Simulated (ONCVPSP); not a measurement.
PBE ONCV dataset for Ag (Z = 47), scalar-relativistic all-electron reference.

The input file (ONCVPSP 4.0.1):

```
# ATOM AND REFERENCE CONFIGURATION
# atsym  z   nc   nv     iexc    psfile
  Ag 47.00    8    3        4      upf
#
#   n    l    f
    1    0    2.00
    2    0    2.00
    2    1    6.00
    3    0    2.00
    3    1    6.00
    3    2   10.00
    4    0    2.00
    4    1    6.00
    4    2   10.00
    5    0    0.50
    5    1    0.50
#
# PSEUDOPOTENTIAL AND OPTIMIZATION
# lmax
    2
#
#   l,   rc,      ep,       ncon, nbas, qcut
    0    1.85    0.00    4    7    2.70
    1    3.50    0.00    4    8    2.40
    2    1.55    0.00    4    9   10.40
#
# LOCAL POTENTIAL
# lloc, lpopt,  rc(5),   dvloc0
    4    5    1.05    0.00
#
# VANDERBILT-KLEINMAN-BYLANDER PROJECTORs
# l, nproj, debl
    0    2    1.80
    1    2    3.20
    2    2    3.90
#
# MODEL CORE CHARGE
# icmod, fcfact, rcfact
    3    2.25    1.15
#
# LOG DERIVATIVE ANALYSIS
# epsh1, epsh2, depsh
   -2.00    5.00    0.02
#
# OUTPUT GRID
# rlmax, drl
    6.00    0.01
#
# TEST CONFIGURATIONS
# ncnf
    4
# nvcnf
#   n    l    f
    3
    4    2   10.00
    5    0    1.00
    5    1    0.00
#
    3
    4    2   10.00
    5    0    0.00
    5    1    0.00
#
    3
    4    2    9.00
    5    0    0.00
    5    1    0.00
#
    3
    4    2   10.00
    5    0    0.50
    5    1    0.00
#
```

Command:

```bash
oncvpsp.x < Ag.dat > Ag.out
```

The program printed (shortened: citation, most of the input echo, consistency checks and plot data are left out):

```
ONCVPSP  (Optimized Norm-Conservinng Vanderbilt PSeudopotential)
scalar-relativistic version 4.0.1

#   n    l    f        energy (Ha)
    1    0    2.00    -9.3091605E+02
    2    0    2.00    -1.3709575E+02
    2    1    6.00    -1.2297250E+02
    3    0    2.00    -2.5164747E+01
    3    1    6.00    -2.0526085E+01
    3    2   10.00    -1.3212283E+01
    4    0    2.00    -3.5329060E+00
    4    1    6.00    -2.1924577E+00
    4    2   10.00    -3.1287862E-01
    5    0    0.50    -1.8911784E-01
    5    1    0.50    -4.6750251E-02

Reference configufation results
  iterations    29
  all-electron total energy (Ha)   -5.31596574D+03

Begin loop to  construct optimized pseudo wave functions
and semi-local pseudopoentials for all angular momenta

   Wellstate for l =  0  n =  6
     eigenvalue =   1.6109
     asymptotic potential =   2.1109
     half-point radius =  3.1531

Calculating optimized projector #   1

 for l=   0

    Fraction of norm inside rc  0.121648
    Optimizing pswf for qcut=   2.70 a_B^-1,  ecut=   3.65 Ha

optimize: ERROR ps0norm > uunorm, code will stop
```

The run stopped because the continuity conditions at rc already need more norm inside rc than the all-electron wave has, so norm conservation cannot be met.

The run took about 0.24 s on one core of a shared server CPU.
